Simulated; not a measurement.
Input (B3LYP-D3(BJ)/def2-TZVP):

Input:
```yaml
crystal:
  periodic: [false, false, false]
  atoms:
    - {symbol: Se, position_ang: [0.03579292, -0.02577364, 0.82139103]}
    - {symbol: F, position_ang: [0.63925044, 1.15383891, -0.36463033]}
    - {symbol: F, position_ang: [-0.70763891, -1.13051335, -0.38601125]}
basis:
  gaussian:
    orbitals: def2-TZVP
hamiltonian:
  xc: b3lyp
  dispersion: d3bj
total_charge: -1
magnetization: {spin_polarized: true, initial_magnetization: 1}
relax: {f_tol: 0.002, max_steps: 150}
```

End of the output (a local relaxation of the SeF₂⁻ doublet from this bent start; it stops at a strongly bent structure with two unequal Se–F bonds, which is not checked by frequencies and need not be the anion's lowest structure):

```
the calculation of the forces begins
reference -70786.88286407 eV, -2601.3699641820 hartree; 27, 26 occupied and 83, 84 virtual orbitals, 721 factors
relax step   9: F+E_penalty+E_count = -70786.93736924 eV  Δ(F+E_penalty+E_count) = -6.787e-6 eV  max|allowed force component| = 9.244e-4 eV/Å  Δτ_max = 0.0011 Å  (42 SCF iters, accepted)
integrals: 0.03 GiB planned
721 factors; their error is unknown
mean field: 0.48 GiB planned
mean field evaluation 96: about -70786.5310 eV, gradient 1.1e-4 eV
mean field -70786.88270256 eV, -2601.3699582465 hartree, gradient 2.6e-5 eV, S^2 0.754342; 1 other end points of the search recorded, 0 dependent functions left out
the calculation of the forces begins
reference -70786.88286407 eV, -2601.3699641820 hartree; 27, 26 occupied and 83, 84 virtual orbitals, 721 factors
Total energy: -70786.93753076 eV, -2601.3719731457 hartree
Atom 0 at     0.078421     0.020602     1.020563 Å, force    -0.000259    -0.000561     0.000927 eV/Å
Atom 1 at     0.583576     1.067464    -0.427158 Å, force     0.000320     0.000654    -0.000850 eV/Å
Atom 2 at    -0.694592    -1.090514    -0.522655 Å, force    -0.000061    -0.000093    -0.000077 eV/Å
Dipole moment:     0.121277     0.132428     0.562913 e Å
```
